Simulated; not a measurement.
A set of 12 reactions (redistribution), with CCSD(T)/CBS values in kJ/mol:

```
                                                                                                 reaction      ΔE
 `O[SiH2]S[SiH](O)O` + `[NH]=[W](=[NH])([NH2])[Cl]` → `O[SiH](O)S[SiH2]Cl` + `[NH]=[W](=[NH])([NH2])[OH]`    52.3
                               `[SiH3][CH2][AlH][CH2]Cl` + `F[SiH3]` → `[AlH2][CH2]Cl` + `F[SiH2]C[SiH3]`    21.9
                                         `[AlH2][O][SiH3]` + `BS[SiH2]C` → `C[SiH2][AlH][O][SiH3]` + `BS`    53.9
      `C=C([SiH3])[SiH2][SiH3]` + `C[SiH]1[CH2][AlH]1` → `[SiH3][SiH2][SiH]1[CH2][AlH]1` + `C=C(C)[SiH3]`    12.2
`[SH][Ti]([SH])([SH])[Cl]` + `[NH2][Al]([NH2])[OH]` → `[OH][Ti]([SH])([SH])[SH]` + `[NH2][Al]([NH2])[Cl]`    -9.7
                                `FC[SiH2]CS` + `[SiH3][GeH2][Cl]` → `FC[SiH2][SiH3]` + `S[CH2][GeH2][Cl]`    21.0
                                        `CC[SiH2][SbH2]` + `C#C[SiH2]N` → `N[SiH2][SbH2]` + `C#C[SiH2]CC`     8.8
                                  `O[SiH2]C[AsH2]` + `FB(Cl)C[SiH3]` → `O[SiH2]B(F)Cl` + `[SiH3]CC[AsH2]`   108.7
                                           `[SiH3]NPS` + `[GaH2][AsH2]` → `S[PH][GaH2]` + `[SiH3]N[AsH2]`    38.8
                                      `[CH3][Cd][OH]` + `[SiH3]O[Si]S` → `[CH3][Cd][SH]` + `O[Si]O[SiH3]`  -132.3
                                    `[CH3][AlH][S]C` + `C=C(C)[SiH3]` → `C=[C](C)[AlH][CH3]` + `CS[SiH3]`    55.7
                                    `[OH][GeH2][CH2][SiH](O)F` + `BO` → `[BH2][GeH2][OH]` + `OC[SiH](O)F`   295.1
```

Computed with an electronic-structure code on PBE0-D4/def2-TZVP structures; ΔE is electronic, products minus reactants. CBS: MP2 limit from def2 TZ/QZ plus the TZ coupled-cluster correction, frozen cores. This one scheme is used for every species. Functionals use def2-TZVPP. Elements past krypton have def2 core potentials. For As, Cd, Ga, Ge, Sb, Ti, W outer-core shells are correlated without core-valence functions, which leaves a few kJ/mol of doubt a bond. Scalar relativity is left out up to krypton. One conformer a species, not always the lowest. Close contacts that the SMILES don't draw, and that count in the energies: Cl···Al 2.48 Å in `[SiH3][CH2][AlH][CH2]Cl`; Ga···S 2.53 Å in `S[PH][GaH2]`.

(1) Give the mean, mean absolute and largest difference (level minus CCSD(T)/CBS, kJ/mol) for: PBE-D4, ωB97X-V, ωB97M-V, B2PLYP, r2SCAN, PBE0, HF/def2-TZVPP, MP2/def2-TZVPP, CCSD/def2-TZVPP, CCSD(T)/def2-TZVPP, SCS-MP2/def2-QZVPP, HF/CBS(def2), MP2/CBS(def2), CCSD/CBS(def2). (Estimate.)

The largest T1 diagnostic in the set is 0.028, for `[SH][Ti]([SH])([SH])[Cl]` (customary mark 0.02).

CCSD(T)/CBS is a level of theory with its own doubt, and the functionals carry their triple-zeta basis error, so these figures describe this set and don't rank the functionals.

Results:

(1) The program gave:
```
             level  mean  mean absolute  largest
            PBE-D4  -3.8            6.7     15.3
           ωB97X-V  -3.4            4.3    -14.1
           ωB97M-V   0.1            4.0     -9.7
            B2PLYP   0.7            1.9      5.9
            r2SCAN  -0.5            3.1     -5.4
              PBE0  -4.1            5.0    -11.2
     HF/def2-TZVPP  -3.3           10.1    -25.4
    MP2/def2-TZVPP   5.1            5.8     15.4
   CCSD/def2-TZVPP  -1.7            2.0     -9.3
CCSD(T)/def2-TZVPP  -0.5            1.5     -3.8
SCS-MP2/def2-QZVPP   3.1            3.6      9.4
      HF/CBS(def2)  -2.7           10.2    -24.0
     MP2/CBS(def2)   5.6            5.8     14.1
    CCSD/CBS(def2)  -1.2            2.4     -6.7
```

Wall times of runs on species here (5 to 15 atoms): PBE-D4/def2-TZVPP single point (47 runs), 0.65 to 9.5 s each on 2 to 4 threads, plus one NVIDIA H100 GPU for 5 of the runs; wB97X-V/def2-TZVPP single point (47 runs), 1.6 to 27 s each on 2 to 4 threads, plus one NVIDIA H100 GPU for 5 of the runs; wB97M-V/def2-TZVPP single point (47 runs), 2.1 to 39 s each on 2 to 4 threads, plus one NVIDIA H100 GPU for 5 of the runs; CCSD(T)/def2-QZVPP single point (6 runs), 8 to 37 s each on 2 threads, plus one NVIDIA H100 GPU for 3 of the runs; PBE0-D4/def2-TZVP relaxation (47 runs), 2.8 s to 2.2 min each on 2 to 4 threads, plus one NVIDIA H100 GPU for 6 of the runs; PBE0-D4/def2-TZVP vibrational analysis (30 runs), 7.5 s to 4.1 min each on 2 to 4 threads, plus one NVIDIA H100 GPU for one of the runs. They ran on various AMD EPYC, Arm Neoverse and Intel Xeon processors (where recorded). Some hosts and some GPUs were shared, and the program was a development build.
